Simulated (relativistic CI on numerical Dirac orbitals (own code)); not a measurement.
## Line list: Electric-dipole lines, Db⁶⁹⁺

These numbers are calculated, not measured: Dirac-Coulomb-Breit CI, KLI orbitals optimised for each configuration, QED by a radiative potential, unscaled Slater integrals (own radial code, finite nucleus).

Configurations in the expansion (outside the closed core [Ar] 3d10): 4s²4p⁶, 4s²4p⁵4d, 4s²4p⁵4f, 4s4p⁶4d, 4s4p⁶4f, 4s²4p⁵5s, 4p⁶4d4f, 4s²4p⁵5p, 4s²4p⁵5d, 4s4p⁶5s, 4s²4p⁵5f, 4s²4p⁵5g, 4s4p⁶5p, 4p⁶4f5s, 4s4p⁶5d, 4s²4p⁵6s, 4s4p⁶5f, 4s²4p⁵6p, 4s4p⁶5g, 4s²4p⁵6d, 4s²4p⁵6f, 4p⁶4d², 4p⁵4d³, 4p⁵4d²4f, 4p⁵4d²5s, 4p⁵4d²5p, 4p⁶4f², 4p⁵4d4f², 4p⁵4f³, 4p⁵4f²5s, 4p⁵4f²5p, 4p⁶4d5s, 4p⁵4d4f5s, 4p⁵4d5s², 4p⁵4d5s5p. Double excitations out of closed p, d and f shells are left out; levels of such configurations are missing from the list, as are those of other unlisted configurations, and high levels can miss mixing partners. These lack a partner that the ground configuration has and come out too high: 4s²4p⁵5d, 4s²4p⁵5f, 4s²4p⁵5g, 4s²4p⁵6s, 4s²4p⁵6p.

```
λ vac (Å)               Lower               Upper   A (s⁻¹)        gf  Branching (%)
   5.4497      4s²4p⁶ ¹S0 [1]  4s²4p⁵5d ¹P°1 [48]  7.71e+13  1.03e+00           94.4
   5.7841   4s²4p⁵4d ³P°1 [3]   4s²4p⁵5f ³D2 [60]  4.13e+13  1.04e+00           56.0
   5.7896   4s²4p⁵4d ³D°2 [5]   4s²4p⁵5f ³F3 [61]  5.35e+13  1.88e+00           73.2
   5.7938   4s²4p⁵4d ³F°3 [4]   4s²4p⁵5f ³G4 [59]  6.68e+13  3.03e+00           91.8
   6.0666  4s²4p⁵4d ³P°2 [20]  4s²4p⁵5f ³D3 [245]  6.89e+13  2.66e+00           93.5
   6.0669   4s²4p⁵4d ³F°4 [6]   4s²4p⁵5f ³G5 [63]  7.39e+13  4.49e+00           99.5
   6.0703   4s²4p⁵4d ¹D°2 [7]   4s²4p⁵5f ¹F3 [65]  6.12e+13  2.37e+00           81.8
   6.0731  4s²4p⁵4d ³F°3 [21]  4s²4p⁵5f ³G4 [247]  7.39e+13  3.68e+00           99.5
   6.0887   4s²4p⁵4d ³D°3 [8]   4s²4p⁵5f ³F4 [66]  6.53e+13  3.27e+00           88.3
   6.1899   4s²4p⁵4d ¹P°1 [9]   4s²4p⁵5f ¹D2 [64]  5.82e+13  1.67e+00           80.6
   6.7917   4s²4p⁵4f ³D1 [10]  4s²4p⁵5g ³F°2 [74]  1.06e+14  3.68e+00           76.2
   6.8069   4s²4p⁵4f ³D2 [12]  4s²4p⁵5g ³F°3 [77]  9.77e+13  4.75e+00           71.3
   6.8089   4s²4p⁵4f ³G4 [11]  4s²4p⁵5g ³H°5 [76]  1.27e+14  9.69e+00           96.0
   6.8114   4s²4p⁵4f ³F3 [13]  4s²4p⁵5g ³G°4 [78]  1.13e+14  7.08e+00           84.6
   6.9169   4s²4p⁵4f ³G5 [14]  4s²4p⁵5g ³H°6 [79]  1.29e+14  1.20e+01           99.7
   6.9177   4s²4p⁵4f ¹F3 [15]  4s²4p⁵5g ¹G°4 [81]  1.19e+14  7.67e+00           89.1
   6.9287   4s²4p⁵4f ³F4 [16]  4s²4p⁵5g ³G°5 [83]  1.21e+14  9.60e+00           92.8
   6.9344   4s²4p⁵4f ¹D2 [17]  4s²4p⁵5g ¹F°3 [82]  1.14e+14  5.75e+00           86.3
   7.3173      4s²4p⁶ ¹S0 [1]  4s²4p⁵5s ¹P°1 [35]  3.67e+13  8.85e-01           99.9
   13.211      4s²4p⁶ ¹S0 [1]  4s²4p⁵4d ³D°1 [19]  2.59e+13  2.04e+00          100.0
   14.355   4s²4p⁵4d ¹D°2 [7]    4s4p⁶4d ¹D2 [25]  1.03e+13  1.59e+00           40.2
   14.476   4s²4p⁵4d ³F°3 [4]    4s4p⁶4d ³D2 [23]  1.77e+13  2.79e+00           67.7
   14.502   4s²4p⁵4f ³G5 [14]   4s4p⁶4f ³F°4 [32]  1.60e+13  4.55e+00           61.2
   14.504   4s²4p⁵4f ³G4 [11]   4s4p⁶4f ³F°3 [31]  1.66e+13  3.65e+00           61.5
   14.515   4s²4p⁵4d ³F°4 [6]    4s4p⁶4d ³D3 [24]  1.59e+13  3.51e+00           62.7
   14.538   4s²4p⁵4d ³P°1 [3]    4s4p⁶4d ³D1 [22]  1.13e+13  1.07e+00           41.5
   14.739   4s²4p⁵4d ³D°3 [8]    4s4p⁶4d ³D3 [24]  6.97e+12  1.59e+00           27.5
   28.109   4s²4p⁵4d ³F°3 [4]   4s²4p⁵4f ³G4 [11]  1.60e+12  1.70e+00           97.1
   28.681      4s²4p⁶ ¹S0 [1]   4s²4p⁵4d ¹P°1 [9]  4.27e+12  1.58e+00          100.0
   34.326   4s²4p⁵4d ³F°4 [6]   4s²4p⁵4f ³G5 [14]  9.48e+11  1.84e+00          100.0
```

Terms are leading LS components. Brackets give the number of a level in order of energy, since labels repeat. The list gives strong lines, with weight on those to low levels, without lines whose two gauges differ by over a factor of 2.5, among the lowest 400 of 2891 levels, so that lines to higher ones, which can be the strongest, are missing. Levels whose partners in the same complex of configurations lie outside the list can be far off, and so can their lines. Rates are taken at the computed energies, electric ones in the length gauge.

At this charge energies of transitions that change n are usually good to better than 1 %, and those within a shell (Δn = 0) to a few per cent.

LS names give the leading component of a level, which can be under half, so a name can repeat, a term be missing and a line seem to break the LS rules.

Cost: the calculation behind this took 2.9 s (wall time) on one thread of Intel Xeon 6975P-C (Granite Rapids). The host was shared, so the time is rough.
